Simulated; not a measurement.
`CC[SiH2][AlH2]` + `[CH3][GaH2]` → `[AlH2][CH2][GaH2]` + `CC[SiH3]`  (formal exchange of groups at the Al–Si bond)

Isolated molecules relaxed with PBE0-D4/def2-TZVP; ΔE leaves out vibrations. CBS: MP2 limit from def2 TZ/QZ plus the TZ coupled-cluster correction, frozen cores. Functionals use def2-TZVPP. B3LYP here is the variant with VWN-RPA as its local correlation; programs differ in this. For Ga outer-core shells are correlated without core-valence functions, which leaves a few kJ/mol of doubt a bond. Scalar relativity is left out up to krypton. One conformer a species, not always the lowest.

```json
{"level": "PBE-D4", "ΔE (kJ/mol)": "-13.7", "difference from CCSD(T)/CBS": "13.3"}
{"level": "PBE0-D4", "ΔE (kJ/mol)": "-15.7", "difference from CCSD(T)/CBS": "11.3"}
{"level": "ωB97X-V", "ΔE (kJ/mol)": "-22.2", "difference from CCSD(T)/CBS": "4.8"}
{"level": "ωB97M-V", "ΔE (kJ/mol)": "-29.6", "difference from CCSD(T)/CBS": "-2.6"}
{"level": "B2PLYP", "ΔE (kJ/mol)": "-27.8", "difference from CCSD(T)/CBS": "-0.8"}
{"level": "B3LYP", "ΔE (kJ/mol)": "-23.8", "difference from CCSD(T)/CBS": "3.2"}
{"level": "HF/def2-TZVPP", "ΔE (kJ/mol)": "-27.3", "difference from CCSD(T)/CBS": "-0.3"}
{"level": "SCS-MP2/def2-TZVPP", "ΔE (kJ/mol)": "-32.5", "difference from CCSD(T)/CBS": "-5.5"}
{"level": "MP2/CBS(def2)", "ΔE (kJ/mol)": "-35.4", "difference from CCSD(T)/CBS": "-8.4"}
{"level": "CCSD/CBS(def2)", "ΔE (kJ/mol)": "-26.5", "difference from CCSD(T)/CBS": "0.5"}
{"level": "CCSD(T)/CBS", "ΔE (kJ/mol)": "-27.0", "difference from CCSD(T)/CBS": "0"}
```

Largest T1 diagnostic among the species: 0.012.

CCSD(T)/CBS has its own doubt, a few kJ/mol and more with outer-core shells, so smaller differences from it don't rank the levels.

Wall times of runs on species here (7 to 13 atoms): PBE-D4/def2-TZVPP single point (4 runs), 1.6 to 2.9 s each on 2 to 4 threads; wB97X-V/def2-TZVPP single point (4 runs), 4.8 to 9 s each on 2 to 4 threads; PBE0-D4/def2-TZVP relaxation (4 runs), 9.5 to 33 s each on 2 to 4 threads; PBE0-D4/def2-TZVP vibrational analysis (3 runs), 51 s to 1.7 min each on 2 threads. They ran on Arm Neoverse V1 or Intel Xeon Platinum 8581C (where recorded). Some hosts were shared, so the times are rough. The program was a development build.
